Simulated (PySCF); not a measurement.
What builds the third ionisation energy along the 6p block

Calculated with PySCF 2.14 from differences of total energies of unrestricted determinants, without spin-orbit coupling. Each column adds one step, in eV (sums use unrounded values): valence MP2, valence CCSD, valence triples, then the next inner shell at CCSD(T) (Pb 5s 5p 5d, Bi 5s 5p 5d, Rn 5s 5p 5d). References (NIST) marked * lie between the lowest fine-structure levels; the others compare directly ((s) semi-empirical, (t) theoretical).

```tsv
element	UHF	+ MP2	+ CCSD	+ (T)	+ inner shell	sum	reference
Pb [Xe] 4f14 5d10 6s2 → [Xe] 4f14 5d10 6s1 (aug-cc-pwCVDZ-PP with ECP60MDF, ECP)	29.763	0.540	0.198	0.000	1.028	31.529	31.937
Bi [Xe] 4f14 5d10 6s2 6p1 → [Xe] 4f14 5d10 6s2 (aug-cc-pwCVDZ-PP with ECP60MDF, ECP)	23.017	0.151	0.057	0.007	0.100	23.332	25.571 *
Rn [Xe] 4f14 5d10 6s2 6p4 → [Xe] 4f14 5d10 6s2 6p3 (aug-cc-pwCVDZ-PP with ECP60MDF, ECP)	27.440	0.396	0.044	0.009	0.109	27.998	29.4 ± 1 (s) *
```

Double-zeta sets recover only part of the correlation energy.

What remains against the references is mostly basis incompleteness and, for starred values, spin-orbit coupling.

Q: What share of the correlation contribution for Rn comes from the inner shell?

A: The four steps add to 0.558 eV, of which the inner shell gives 0.109 eV, or 20 %.
